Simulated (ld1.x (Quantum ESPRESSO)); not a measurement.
## Configuration tests for americium (Am) (PAW)

| Quantity | Value |
| --- | --- |
| Element | Am (Z = 95) |
| Generator | ld1.x (Quantum ESPRESSO) 7.5 |
| Type | PAW |
| Functional | PBEsol |
| Relativity | fully relativistic |
| Frozen core | [Xe] 4f14 5d10 |
| Valence charge | 17 |
| Reference configuration | 5f7 6s2 6p6 6d0 7s1.5 7p0.5 |
| Partial waves | 6s (bound): rcut 1.90, rcutus 2.20 bohr; 7s (bound): rcut 1.90, rcutus 2.20 bohr; 6p (bound): rcut 2.25, rcutus 2.50 bohr; 7p (bound): rcut 2.25, rcutus 2.50 bohr; 6d (bound, empty): rcut 2.75, rcutus 3.85 bohr; 6d channel at 2.65 Ry: rcut 2.75, rcutus 3.85 bohr; 5f (bound): rcut 1.15, rcutus 1.35 bohr; 5f channel at 1.65 Ry: rcut 1.15, rcutus 1.35 bohr |
| Local potential | all-electron potential smoothed inside 3.00 bohr (lloc = -2) |
| Core correction | Bessel-smoothed model core, default radius (core density twice the valence density) |
| Augmentation charge | PSQ, inside the norm-conserving radii |

Open shells are filled in proportion to 2j + 1 (rel_dist='average').

Energies are relative to the spin-unpolarised reference configuration 5f7 6s2 6p6 6d0 7s1.5 7p0.5; without spin polarisation the order of configurations can differ from experiment. The frozen-core shift is the all-electron ΔE with the core orbitals held at their reference shape minus the fully relaxed ΔE.

```csv
valence configuration,charge,ΔE all-electron (eV),error AE − PS (meV),frozen-core shift (meV)
5f7 6s2 6p6 6d0 7s2 7p0,0,-1.501,+0.1,-0.1
5f7 6s2 6p6 6d0 7s1 7p0,+1,4.940,-0.1,+0.2
5f7 6s2 6p6 6d0 7s0 7p0,+2,16.756,-1.0,+0.5
5f6 6s2 6p6 6d0 7s0 7p0,+3,39.223,-11,+24
5f7 6s1 6p6 6d0 7s2 7p0,+1,54.377,+9.4,+3.3
5f7 6s2 6p6 6d0 7s0 7p1,+1,8.874,-0.6,+0.4
5f7 6s2 6p6 6d0 7s1 7p1,0,1.551,-0.1,+0.1
```

Levels in the configuration 5f7 6s2 6p6 6d0 7s0 7p0:

```tsv
level	all-electron (eV)	pseudo (eV)
5f j=5/2	-16.582	-16.574
5f j=7/2	-15.409	-15.404
6s j=1/2	-64.242	-64.238
6p j=1/2	-44.645	-44.644
6p j=3/2	-33.943	-33.943
```

A variational frozen-core shift is positive and of second order in the change. This column holds negative values, so the frozen-core run of ld1.x carries numerical noise or an error of first order here, and the column gives no more than the rough size of the effect.

The ghost test of this file was not conclusive.

The run behind this took 6.9 s on one thread (processor not recorded).
